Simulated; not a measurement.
Values are calculated unless marked as measured or tabulated.
Species: neutral oxygen. Configuration: 1s1 2s2 2p4 3p1 (not the ground configuration). Code: a radial shooting solver on a logarithmic mesh with Libxc functionals. Model: non-relativistic Kohn-Sham, XLYP, spin-polarised, spherical densities, point nucleus; open shells are filled with parallel spins first.

Normalised radial functions P(r) = r R(r), r in bohr:

```
   r/bohr * 1s down, o 3s up, + 3p up (the largest magnitude, 2.03, reaches the edge; | marks zero, & curves that meet)
  0.01533                             &       *
  0.01742                             +o       *
   0.0198                             +o        *
   0.0225                             +o         *
  0.02558                             +o          *
  0.02907                             +o           *
  0.03304                             +o             *
  0.03755                             +o              *
  0.04268                             +o                *
   0.0489                             +o                 *
  0.05557                             +o                   *
  0.06316                             +o                    *
  0.07179                             +o                      *
  0.08159                             +o                       *
  0.09273                             +o                        *
   0.1054                             +o                         *
   0.1198                             +o                         *
   0.1361                             |&                         *
   0.1547                             |&                         *
   0.1759                             |&                        *
   0.1999                             |&                      *
   0.2272                             o+                    *
   0.2582                             o+                  *
   0.2935                             o+               *
   0.3335                            o| +           *
   0.3791                            o| +         *
   0.4308                           o | +      *
   0.4897                           o | +    *
   0.5565                          o  | +  *
   0.6325                          o  | +*
   0.7189                          o  | &
   0.8171                           o |*+
   0.9286                           o |&
    1.055                            o*+
      1.2                            o&
    1.363                             &
     1.55                            +* o
    1.761                            +*  o
    2.002                           + *   o
    2.275                          +  *    o
    2.586                         +   *     o
    2.962                         +   *     o
    3.367                        +    *      o
    3.827                        +    *      o
    4.349                       +     *     o
    4.943                       +     *     o
    5.618                       +     *    o
    6.385                        +    *   o
    7.257                         +   *  o
    8.248                         +   * o
    9.374                          +  *o
    10.65                           + *o
    12.11                            +&
    13.76                            +&
    15.64                            +&
    17.78                             &
    20.21                             &
```

1s down (empty): eigenvalue -559.37 eV, 0 radial nodes, <r> = 0.196 bohr, 90 % of the charge inside 0.350 bohr. 3s up (empty): eigenvalue -3.142 eV, 2 radial nodes at r = 0.257, 1.29 bohr, <r> = 4.44 bohr, 90 % of the charge inside 6.80 bohr. 3p up: eigenvalue -1.456 eV, 1 radial node at r = 1.32 bohr, <r> = 5.87 bohr, 90 % of the charge inside 9.14 bohr.

Timing: the calculation behind this took 0.1 s of wall time on one thread (processor not recorded).
